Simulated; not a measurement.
Harmonic frequencies (cm⁻¹) at PBE0-D4/def2-TZVP from the program: 38, 46, 94, 108, 266, 268, 356, 406, 406, 494, 516, 571, 594, 805, 908, 1149, 1836, 2149, 2156, 2553, 2631.

Each molecule was computed in one conformer, which needn't be the lowest.

(1) Which molecule is it?
A. `B/C=C(/N)F`
B. `[SiH3][Al]1[O][SiH2]1`
C. `[BH2][Zn][SiH2][ZnH]`
D. `B1OC=CO1`

Answers

(1) C.

Wall-clock times of runs on species here: PBE0-D4/def2-TZVP vibrational analysis (4 runs), 39 s to 5.1 min each. They ran on 2 threads of various AMD EPYC, Arm Neoverse and Intel Xeon processors, plus one NVIDIA H100 GPU for one of the runs. Shared hosts and GPUs; development build.
